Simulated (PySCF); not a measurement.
**Where the electron goes**

C9H13NSe.
Atom-mapped SMILES: `[CH3:1][Se:2][c:3]1[cH:4][cH:5][c:6]([N:7]([CH3:8])[CH3:9])[cH:10][cH:11]1` (hydrogens: H12, H13, H14 on C1; H15 on C4; H16 on C5; H17, H18, H19 on C8; H20, H21, H22 on C9; H23 on C10; H24 on C11)

Cartesian coordinates in Å at the PBE0-D3(BJ)/def2-SVP level; atoms count from 1:
```xyz
24
C9H13NSe angstrom
C      4.4970    0.6466   -0.1530
Se     3.7143   -1.1041   -0.4506
C      1.8746   -0.6674   -0.1994
C      1.0171   -1.6445    0.3149
C     -0.3417   -1.4037    0.4745
C     -0.9043   -0.1504    0.1491
N     -2.2460    0.1051    0.3365
C     -3.1239   -0.9672    0.7179
C     -2.8079    1.3397   -0.1386
C     -0.0313    0.8279   -0.3731
C      1.3232    0.5684   -0.5469
H      4.1247    1.0720    0.7886
H      5.5825    0.4934   -0.0808
H      4.2909    1.3297   -0.9878
H      1.4178   -2.6193    0.6058
H     -0.9658   -2.2019    0.8752
H     -3.1625   -1.7812   -0.0324
H     -4.1411   -0.5759    0.8448
H     -2.8232   -1.4160    1.6800
H     -3.8668    1.3892    0.1451
H     -2.3068    2.2127    0.3128
H     -2.7441    1.4503   -1.2392
H     -0.4100    1.8087   -0.6593
H      1.9512    1.3542   -0.9721
```

Computed with PySCF 2.14.0, density-fitted response routines, TDDFT PBE0/def2-SVPD, vertical, gas phase, core orbitals frozen in the response. The PBE0/def2-SVPD calculation is non-relativistic and has no spin–orbit coupling, an omission that weighs most on selenium.

Kohn–Sham orbitals with the atoms that hold most of them (Löwdin shares over 4%, at most four atoms; ? is withheld):

| orbital | ε (eV) | atoms |
| --- | --- | --- |
| LUMO+2 | 0.49 | Se2 41%, C3 11%, C6 7%, C1 6% |
| LUMO+1 | 0.06 | Se2 22%, C3 14%, C4 12%, C6 12% |
| LUMO | ? | C11 19%, C5 17%, C10 16%, C4 14% |
| HOMO | -5.20 | ? |
| HOMO-1 | -6.46 | ? |
| HOMO-2 | -7.23 | C10 21%, C11 20%, C5 20%, C4 20% |
| HOMO-3 | -8.36 | Se2 21%, C3 15%, N7 13%, C6 10% |

Which atoms hold the HOMO-1, and with what shares?

Se2 (bonded to 2 C) 38%; N7 (bonded to 3 C) 18%; C3 (bonded to 2 C and Se) 9%; C1 (bonded to Se and 3 H) 6%. By element: selenium 38%, nitrogen 18%, carbon 14% or more.

Which atoms hold the HOMO, and with what shares?

Se2 (bonded to 2 C) 29%; N7 (bonded to 3 C) 17%; C3 (bonded to 2 C and Se) 12%; C6 (bonded to 2 C and N) 7%. By element: selenium 29%, carbon 18% or more, nitrogen 17%.

What is the LUMO energy, and the HOMO–LUMO gap?

ε(LUMO) = -0.24 eV; the gap is 4.96 eV (0.1822 hartree).

The HOMO–LUMO gap is 4.96 eV. Where does the response calculation put the lowest singlet, and from which orbitals?

S1 is at 4.03 eV (f = 0.029), 0.93 eV below the gap, made of HOMO→LUMO (95%). 

Give energy, strength and leading configuration of S1, S2, S5 and S8, and follow the Löwdin shares of the leading atoms from the occupied to the empty orbital.

- S1 (4.03 eV, f 0.029), HOMO→LUMO (95%): Se2 29% → at most 15%, N7 17% → at most 15%, C11 at most 7% → 19%, C5 at most 7% → 17%
- S2 (4.32 eV, f 0.116), HOMO→LUMO+1 (74%): Se2 29% → 22%, N7 17% → at most 12%, C3 12% → 14%
- S5 (5.18 eV, f 0.0029), HOMO-1→LUMO (91%): Se2 38% → at most 15%, N7 18% → at most 15%, C11 at most 6% → 19%, C5 at most 6% → 17%
- S8 (5.55 eV, f 0.059), HOMO-1→LUMO+1 (82%): Se2 38% → 22%, N7 18% → at most 12%, C3 9% → 14%

Löwdin shares depend on the basis, the more so with diffuse functions.

One conformer stands for the species.

Timing: the TDDFT PBE0/def2-SVPD run behind this (24 atoms in its input) took 64 s of wall time on 2 threads of AMD EPYC 9R45, with a peak memory of 2.2 GiB. The host was shared with other jobs, which can slow a run.
